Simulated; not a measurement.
Species: CH₂OSi, SMILES `O=C[SiH]` (charge 0, multiplicity 3).

Give a relaxed geometry from PBE0-D3(BJ)/def2-TZVP.

This is not unique; one that fits is the end point of this relaxation (other conformers can exist; outside a Z-matrix the atoms follow the SMILES, hydrogens last).
Cartesian coordinates (Å) in one orientation:
```xyz
5

O     -1.699    -0.731     0.291
C     -0.681    -0.145     0.064
Si     1.147    -0.624     0.201
H     -0.687     0.914    -0.312
H      1.919     0.587    -0.243
```
